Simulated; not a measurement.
A set of 12 reactions (β-hydride elimination), with CCSD(T)/CBS values in kJ/mol:

```json
{"reaction": "`C[CH2][SnH2][SiH3]` → `[SiH3][SnH3]` + `C=C`", "ΔE": "125.9"}
{"reaction": "`[CH3][Zn][N](C)C` → `[CH3][ZnH]` + `C=NC`", "ΔE": "124.2"}
{"reaction": "`CO[SiH2]S[SiH](F)F` → `F[SiH](F)S[SiH3]` + `C=O`", "ΔE": "206.2"}
{"reaction": "`CCO[SiH2]C` → `C[SiH3]` + `CC=O`", "ΔE": "178.0"}
{"reaction": "`C[O][GeH]([OH])[OH]` → `[OH][GeH2][OH]` + `C=O`", "ΔE": "162.0"}
{"reaction": "`C[CH2][Al]([OH])[SH]` → `[OH][AlH][SH]` + `C=C`", "ΔE": "137.6"}
{"reaction": "`CC[SiH2]PO` → `OP[SiH3]` + `C=C`", "ΔE": "141.7"}
{"reaction": "`COB(N)S` → `NBS` + `C=O`", "ΔE": "207.9"}
{"reaction": "`CN[SiH](Cl)OC` → `CN[SiH2]Cl` + `C=O`", "ΔE": "218.2"}
{"reaction": "`C[N](C)[Al]([OH])[OH]` → `[OH][AlH][OH]` + `C=NC`", "ΔE": "191.4"}
{"reaction": "`CC[SeH]` → H₂Se + `C=C`", "ΔE": "103.9"}
{"reaction": "`CNBN` → `BN` + `C=N`", "ΔE": "216.2"}
```

Isolated molecules relaxed with PBE0-D4/def2-TZVP; ΔE leaves out vibrations. CCSD(T)/CBS adds triple-zeta CCSD(T) − MP2 to the extrapolated MP2 energy (def2 sets, frozen cores). This one scheme is used for every species. Functionals use def2-TZVPP. B3LYP here is the variant with VWN-RPA as its local correlation; programs differ in this. Elements past krypton have def2 core potentials. For Ge, Se, Sn outer-core shells are correlated without core-valence functions, which leaves a few kJ/mol of doubt a bond. Scalar relativity is left out up to krypton. Each species was taken in one conformer, which may not be the lowest.

Question: Give the mean, mean absolute and largest difference (level minus CCSD(T)/CBS, kJ/mol) for: PBE-D4, PBE0-D4, ωB97X-V, ωB97M-V, B2PLYP, B3LYP, HF/def2-TZVPP, MP2/def2-TZVPP, SCS-MP2/def2-TZVPP, CCSD/def2-TZVPP, CCSD(T)/def2-TZVPP, HF/def2-QZVPP, MP2/def2-QZVPP, SCS-MP2/def2-QZVPP. (Best estimate.)

Answer: Computed: 
```json
{"level": "PBE-D4", "mean": "-1.7", "mean absolute": "7.9", "largest": "-16.7"}
{"level": "PBE0-D4", "mean": "10.3", "mean absolute": "10.4", "largest": "19.5"}
{"level": "ωB97X-V", "mean": "4.4", "mean absolute": "4.7", "largest": "10.9"}
{"level": "ωB97M-V", "mean": "0.4", "mean absolute": "3.0", "largest": "-6.5"}
{"level": "B2PLYP", "mean": "-11.7", "mean absolute": "11.7", "largest": "-15.9"}
{"level": "B3LYP", "mean": "-22.7", "mean absolute": "22.7", "largest": "-28.7"}
{"level": "HF/def2-TZVPP", "mean": "-28.1", "mean absolute": "28.1", "largest": "-41.9"}
{"level": "MP2/def2-TZVPP", "mean": "7.4", "mean absolute": "7.4", "largest": "12.8"}
{"level": "SCS-MP2/def2-TZVPP", "mean": "-5.7", "mean absolute": "6.0", "largest": "-10.4"}
{"level": "CCSD/def2-TZVPP", "mean": "-5.3", "mean absolute": "5.3", "largest": "-8.4"}
{"level": "CCSD(T)/def2-TZVPP", "mean": "-4.9", "mean absolute": "4.9", "largest": "-7.1"}
{"level": "HF/def2-QZVPP", "mean": "-28.1", "mean absolute": "28.1", "largest": "-42.3"}
{"level": "MP2/def2-QZVPP", "mean": "10.2", "mean absolute": "10.2", "largest": "14.3"}
{"level": "SCS-MP2/def2-QZVPP", "mean": "-3.1", "mean absolute": "3.4", "largest": "-7.3"}
```

The largest T1 diagnostic in the set is 0.015, for `C=O` (customary mark 0.02).

CCSD(T)/CBS is a level of theory with its own doubt, and the functionals carry their triple-zeta basis error, so these figures describe this set and don't rank the functionals.

Wall-clock times of runs on species here (3 to 15 atoms): PBE-D4/def2-TZVPP single point (29 runs), 0.4 to 7 s each on 2 to 4 threads, plus one NVIDIA H100 GPU for 5 of the runs; wB97X-V/def2-TZVPP single point (29 runs), 0.95 to 24 s each on 2 to 4 threads, plus one NVIDIA H100 GPU for 5 of the runs; wB97M-V/def2-TZVPP single point (29 runs), 1.2 to 34 s each on 2 to 4 threads, plus one NVIDIA H100 GPU for 5 of the runs; MP2/def2-QZVPP single point (19 runs), 3.4 to 32 s each on 2 to 4 threads, plus one NVIDIA H100 GPU for 5 of the runs; CCSD(T)/def2-TZVPP single point (27 runs), 1 s to 11 min each on 2 to 4 threads, plus one NVIDIA H100 GPU for 5 of the runs; PBE0-D4/def2-TZVP vibrational analysis (23 runs), 4 s to 3.4 min each on 2 to 4 threads, plus one NVIDIA H100 GPU for 2 of the runs. They ran on various AMD EPYC, Arm Neoverse and Intel Xeon processors (where recorded). Some hosts and some GPUs were shared, and the program was a development build.
